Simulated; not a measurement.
Species: Fr20+. Configuration: [Kr] 4d10 4f14 5s2 5p5.

Calculated with a radial shooting solver on a logarithmic mesh with Libxc functionals: Dirac Kohn-Sham, PBEsol, spin-unpolarised, spherical densities, finite nucleus; open shells are shared between the two j in proportion to 2j + 1; Fermi nuclear charge, rms radius 5.6951 fm.

Energy parts (hartree):
| part | energy |
|---|---|
| total | -24167.9692 |
| kinetic | 28793.8606 |
| electron-nucleus | -60572.5347 |
| Hartree | 8020.1085 |
| exchange-correlation | -409.4035 |

Orbitals (lengths in bohr, moments of r in powers of bohr; <r^-3> diverges for s and p1/2; r(max) is where P^2 peaks; r(90%) holds 90 % of the orbital's charge):
[
 {"orbital": "1s1/2", "occ.": "2", "eigenvalue (hartree)": "-3731.099", "<r^-3>": "-", "r(max)": "0.008957", "r(90%)": "0.0273"},
 {"orbital": "2s1/2", "occ.": "2", "eigenvalue (hartree)": "-695.7031", "<r^-3>": "-", "r(max)": "0.05278", "r(90%)": "0.0969"},
 {"orbital": "2p1/2", "occ.": "2", "eigenvalue (hartree)": "-670.7696", "<r^-3>": "-", "r(max)": "0.03816", "r(90%)": "0.0843"},
 {"orbital": "2p3/2", "occ.": "4", "eigenvalue (hartree)": "-563.9015", "<r^-3>": "28870", "r(max)": "0.04646", "r(90%)": "0.0969"},
 {"orbital": "3s1/2", "occ.": "2", "eigenvalue (hartree)": "-183.9003", "<r^-3>": "-", "r(max)": "0.1486", "r(90%)": "0.236"},
 {"orbital": "3p1/2", "occ.": "2", "eigenvalue (hartree)": "-172.4875", "<r^-3>": "-", "r(max)": "0.1379", "r(90%)": "0.227"},
 {"orbital": "3p3/2", "occ.": "4", "eigenvalue (hartree)": "-148.2032", "<r^-3>": "7000", "r(max)": "0.1545", "r(90%)": "0.251"},
 {"orbital": "3d3/2", "occ.": "4", "eigenvalue (hartree)": "-129.5974", "<r^-3>": "1239", "r(max)": "0.1193", "r(90%)": "0.226"},
 {"orbital": "3d5/2", "occ.": "6", "eigenvalue (hartree)": "-124.5274", "<r^-3>": "983.2", "r(max)": "0.1238", "r(90%)": "0.232"},
 {"orbital": "4s1/2", "occ.": "2", "eigenvalue (hartree)": "-56.58816", "<r^-3>": "-", "r(max)": "0.3317", "r(90%)": "0.500"},
 {"orbital": "4p1/2", "occ.": "2", "eigenvalue (hartree)": "-51.51042", "<r^-3>": "-", "r(max)": "0.3280", "r(90%)": "0.505"},
 {"orbital": "4p3/2", "occ.": "4", "eigenvalue (hartree)": "-45.30638", "<r^-3>": "1805", "r(max)": "0.3607", "r(90%)": "0.553"},
 {"orbital": "4d3/2", "occ.": "4", "eigenvalue (hartree)": "-37.05953", "<r^-3>": "296.5", "r(max)": "0.3494", "r(90%)": "0.566"},
 {"orbital": "4d5/2", "occ.": "6", "eigenvalue (hartree)": "-35.89469", "<r^-3>": "229.7", "r(max)": "0.3590", "r(90%)": "0.580"},
 {"orbital": "4f5/2", "occ.": "6", "eigenvalue (hartree)": "-25.09207", "<r^-3>": "54.92", "r(max)": "0.3091", "r(90%)": "0.599"},
 {"orbital": "4f7/2", "occ.": "8", "eigenvalue (hartree)": "-24.79987", "<r^-3>": "51.81", "r(max)": "0.3133", "r(90%)": "0.606"},
 {"orbital": "5s1/2", "occ.": "2", "eigenvalue (hartree)": "-23.05932", "<r^-3>": "-", "r(max)": "0.6853", "r(90%)": "0.991"},
 {"orbital": "5p1/2", "occ.": "1.66667", "eigenvalue (hartree)": "-21.05022", "<r^-3>": "-", "r(max)": "0.7042", "r(90%)": "1.03"},
 {"orbital": "5p3/2", "occ.": "3.33333", "eigenvalue (hartree)": "-19.40528", "<r^-3>": "490.5", "r(max)": "0.7642", "r(90%)": "1.11"},
 {"orbital": "5d3/2", "occ.": "0", "eigenvalue (hartree)": "-16.26112", "<r^-3>": "74.83", "r(max)": "0.8116", "r(90%)": "1.20"},
 {"orbital": "5d5/2", "occ.": "0", "eigenvalue (hartree)": "-15.96733", "<r^-3>": "58.71", "r(max)": "0.8289", "r(90%)": "1.22"},
 {"orbital": "6s1/2", "occ.": "0", "eigenvalue (hartree)": "-12.55032", "<r^-3>": "-", "r(max)": "1.256", "r(90%)": "1.70"}
]

The highest occupied level is 5p3/2 at -528.04 eV. The density falls to 0.001 e/bohr^3 at r = 1.72 bohr. For comparison, the ionisation energy in NIST's Atomic Spectra Database is 560 eV (theoretical). In exact Kohn-Sham theory the highest level is minus the ionisation energy, but local and semilocal functionals leave it too shallow, through self-interaction and a potential that decays too fast; potentials with the right tail come closer. Summed over all electrons, <r^2> = 10.38 bohr^2, which gives a Langevin (diamagnetic) susceptibility term of -8.22 x 10^-6 cm^3/mol.

Beside tabulated values, note that spin-unpolarised runs miss the spin-polarisation part of the exchange energy of open shells.

Timing: the run behind this needed 0.16 s (wall time) on one thread (processor not recorded).
